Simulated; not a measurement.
CH₃AlCl₂S⁺, that is AlCl2(SMe) with one electron fewer. Charge 1, multiplicity 2. Geometry r2SCAN-D4/def2-SVP, that of the neutral singlet; atoms count from 1.

```xyz
8

Al   -1.145    1.128    0.504
Cl   -1.118    1.723   -1.509
Cl   -2.384    2.126    1.860
S     0.075   -0.505    1.206
C     0.999   -1.030   -0.298
H     0.659   -0.503   -1.199
H     0.847   -2.110   -0.427
H     2.067   -0.829   -0.138
```

**Question.** Estimate the Mulliken populations from the PBE0/def2-TZVP orbitals of the program.

**Answer.** 
```
atom  charge (e)  spin (α − β)
 Al1        0.54          0.00
 Cl2       -0.10          0.02
 Cl3       -0.07          0.03
  S4        0.30          0.90
  C5       -0.34         -0.02
  H6        0.21          0.00
  H7        0.23          0.03
  H8        0.23          0.04
```
Mulliken values depend strongly on the basis.

**Question.** Where does the spin sit?

**Answer.** Summed by element: Al 0.00, Cl 0.05, S 0.90, C -0.02, H 0.07, of 1 unpaired in all. Largest on single atoms: S4 0.90, H8 0.04, Cl3 0.03.

**Question.** And the Mayer bond orders between heavy atoms (over 0.3)?

**Answer.** Al1–Cl2 1.35 (2.10 Å); Al1–Cl3 1.39 (2.09 Å); Al1–S4 0.94 (2.16 Å); S4–C5 1.00 (1.84 Å).
